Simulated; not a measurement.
Isoelectronic series with 30 electrons, each ion in its NIST ground configuration. Method: Dirac Kohn-Sham, PBE, spin-unpolarised, spherical densities, finite nucleus; Fermi nuclear charge, rms radius of each element as measured or else 0.836 A^(1/3) + 0.57 fm; computed with a radial shooting solver on a logarithmic mesh with Libxc functionals. Total energies (hartree) and orbital eigenvalues (hartree) (* marks an orbital that is empty in some or all of the ions):

W44+: configuration [Ar] 3d10 4s2; E (hartree) -14852.7030; 5s1/2* -50.85620; 4p3/2* -78.56989; 4p1/2* -82.34399; 4s1/2 -85.85174; 3d5/2 -141.0517; 3d3/2 -143.5397; 3p3/2 -157.0624
Re45+: configuration [Ar] 3d10 4s2; E (hartree) -15321.8930; 5s1/2* -53.05924; 4p3/2* -81.84149; 4p1/2* -85.89354; 4s1/2 -89.48960; 3d5/2 -146.7721; 3d3/2 -149.4279; 3p3/2 -163.2131
Os46+: configuration [Ar] 3d10 4s2; E (hartree) -15799.8685; 5s1/2* -55.31320; 4p3/2* -85.18059; 4p1/2* -89.52684; 4s1/2 -93.21199; 3d5/2 -152.6040; 3d3/2 -155.4360; 3p3/2 -169.4847
Ir47+: configuration [Ar] 3d10 4s2; E (hartree) -16286.8267; 5s1/2* -57.61875; 4p3/2* -88.58733; 4p1/2* -93.24487; 4s1/2 -97.02024; 3d5/2 -158.5472; 3d3/2 -161.5641; 3p3/2 -175.8774
Pt48+: configuration [Ar] 3d10 4s2; E (hartree) -16782.7995; 5s1/2* -59.97620; 4p3/2* -92.06193; 4p1/2* -97.04860; 4s1/2 -100.9150; 3d5/2 -164.6019; 3d3/2 -167.8127; 3p3/2 -182.3915
Au49+: configuration [Ar] 3d10 4s2; E (hartree) -17287.9566; 5s1/2* -62.38617; 4p3/2* -95.60455; 4p1/2* -100.9391; 4s1/2 -104.8975; 3d5/2 -170.7679; 3d3/2 -174.1820; 3p3/2 -189.0276
Hg50+: configuration [Ar] 3d10 4s2; E (hartree) -17802.3842; 5s1/2* -64.84911; 4p3/2* -99.21540; 4p1/2* -104.9174; 4s1/2 -108.9688; 3d5/2 -177.0455; 3d3/2 -180.6724; 3p3/2 -195.7858
Tl51+: configuration [Ar] 3d10 4s2; E (hartree) -18326.2586; 5s1/2* -67.36568; 4p3/2* -102.8946; 4p1/2* -108.9846; 4s1/2 -113.1300; 3d5/2 -183.4345; 3d3/2 -187.2843; 3p3/2 -202.6665
Pb52+: configuration [Ar] 3d10 4s2; E (hartree) -18859.6702; 5s1/2* -69.93636; 4p3/2* -106.6425; 4p1/2* -113.1420; 4s1/2 -117.3823; 3d5/2 -189.9351; 3d3/2 -194.0179; 3p3/2 -209.6703
Bi53+: configuration [Ar] 3d10 4s2; E (hartree) -19402.7902; 5s1/2* -72.56181; 4p3/2* -110.4591; 4p1/2* -117.3906; 4s1/2 -121.7270; 3d5/2 -196.5473; 3d3/2 -200.8738; 3p3/2 -216.7973
Po54+: configuration [Ar] 3d10 4s2; E (hartree) -19955.7122; 5s1/2* -75.24253; 4p3/2* -114.3448; 4p1/2* -121.7319; 4s1/2 -126.1651; 3d5/2 -203.2710; 3d3/2 -207.8521; 3p3/2 -224.0480
At55+: configuration [Ar] 3d10 4s2; E (hartree) -20518.7751; 5s1/2* -77.97960; 4p3/2* -118.2996; 4p1/2* -126.1672; 4s1/2 -130.6988; 3d5/2 -210.1063; 3d3/2 -214.9532; 3p3/2 -231.4228
Rn56+: configuration [Ar] 3d10 4s2; E (hartree) -21091.5749; 5s1/2* -80.77237; 4p3/2* -122.3240; 4p1/2* -130.6977; 4s1/2 -135.3267; 3d5/2 -217.0535; 3d3/2 -222.1779; 3p3/2 -238.9223
Fr57+: configuration [Ar] 3d10 4s2; E (hartree) -21675.0491; 5s1/2* -83.62336; 4p3/2* -126.4179; 4p1/2* -135.3250; 4s1/2 -140.0542; 3d5/2 -224.1123; 3d3/2 -229.5260; 3p3/2 -246.5465
Ra58+: configuration [Ar] 3d10 4s2; E (hartree) -22268.9632; 5s1/2* -86.53234; 4p3/2* -130.5818; 4p1/2* -140.0506; 4s1/2 -144.8807; 3d5/2 -231.2827; 3d3/2 -236.9982; 3p3/2 -254.2961
Ac59+: configuration [Ar] 3d10 4s2; E (hartree) -22873.8155; 5s1/2* -89.50085; 4p3/2* -134.8156; 4p1/2* -144.8762; 4s1/2 -149.8094; 3d5/2 -238.5648; 3d3/2 -244.5947; 3p3/2 -262.1712
Th60+: configuration [Ar] 3d10 4s2; E (hartree) -23488.9717; 5s1/2* -92.52762; 4p3/2* -139.1199; 4p1/2* -149.8032; 4s1/2 -154.8376; 3d5/2 -245.9590; 3d3/2 -252.3164; 3p3/2 -270.1728
Pa61+: configuration [Ar] 3d10 4s2; E (hartree) -24115.9456; 5s1/2* -95.61679; 4p3/2* -143.4945; 4p1/2* -154.8337; 4s1/2 -159.9741; 3d5/2 -253.4646; 3d3/2 -260.1628; 3p3/2 -278.3005
U62+: configuration [Ar] 3d10 4s2; E (hartree) -24753.1954; 5s1/2* -98.76476; 4p3/2* -147.9401; 4p1/2* -159.9689; 4s1/2 -165.2110; 3d5/2 -261.0827; 3d3/2 -268.1356; 3p3/2 -286.5560
Np63+: configuration [Ar] 3d10 4s2; E (hartree) -25403.1565; 5s1/2* -101.9781; 4p3/2* -152.4565; 4p1/2* -165.2117; 4s1/2 -170.5626; 3d5/2 -268.8119; 3d3/2 -276.2336; 3p3/2 -294.9380
Pu64+: configuration [Ar] 3d10 4s2; E (hartree) -26063.5364; 5s1/2* -105.2513; 4p3/2* -157.0445; 4p1/2* -170.5629; 4s1/2 -176.0166; 3d5/2 -276.6539; 3d3/2 -284.4591; 3p3/2 -303.4489

Run times: 21 timed runs behind this took 0.07 to 0.08 s of wall time each (median 0.08 s), on one thread (processor not recorded).
